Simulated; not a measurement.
Reactions of `NC(=S)CF`.

Gas-phase electronic energies from the program, PBE0-D4/def2-TZVP geometries. CCSD(T)/CBS is the MP2 limit (def2-TZVPP, def2-QZVPP) plus CCSD(T) − MP2 in def2-TZVPP, frozen cores. This one scheme is used for every species, atoms too. Functionals use def2-TZVPP. B3LYP here is the variant with VWN-RPA as its local correlation; programs differ in this. Open shells (•) are unrestricted, without spin–orbit coupling. Spin–orbit coupling would lower the free atoms: a little for C, F, S. Each species was taken in one conformer, which may not be the lowest.

| reaction | PBE-D4 (eV) | HF/CBS(def2) (eV) | r2SCAN-D4 (eV) | B3LYP-D4 (eV) | CCSD(T)/CBS(def2) (eV) |
| --- | --- | --- | --- | --- | --- |
| `NC(=S)CF` + H₂O → `NC(O)=S` + fluoromethane | -0.04 | -0.20 | -0.07 | -0.05 | 0.06 |
| `NC(=S)CF` + H₂ → `CC(N)=S` + H–F | -0.92 | -1.04 | -0.90 | -0.93 | -1.07 |
| `NC(=S)CF` → 2 C• + F• + 4 H• + N• + S• | 37.19 | 24.27 | 35.88 | 35.79 | 35.60 |
| `NC(=S)CF` → `N/C=C(/F)S` | 0.77 | 0.93 | 0.85 | 0.82 | 0.82 |
| `NC(=S)CF` + CH₃NH₂ → `CNC(N)=S` + fluoromethane | -0.25 | -0.33 | -0.26 | -0.28 | -0.21 |
| `NC(=S)CF` + `[SiH3]S` → `FCC(=S)[SiH2]S` + NH₃ | 0.36 | 0.68 | 0.43 | 0.39 | 0.23 |
| `NC(=S)CF` + H₂S → `FCC(=S)S` + NH₃ | 0.40 | 0.74 | 0.46 | 0.47 | 0.40 |

Largest T1 diagnostic: 0.016, for `CC(N)=S`.

Wall-clock times of runs on species here (2 to 11 atoms): PBE-D4/def2-TZVPP single point (15 runs), 0.1 to 4.1 s each on 2 to 4 threads; PBE0-D4/def2-TZVP vibrational analysis (13 runs), 0.15 s to 3.3 min each on 2 threads. They ran on various AMD EPYC, Arm Neoverse and Intel Xeon processors (where recorded). Some hosts were shared, and the program was a development build.
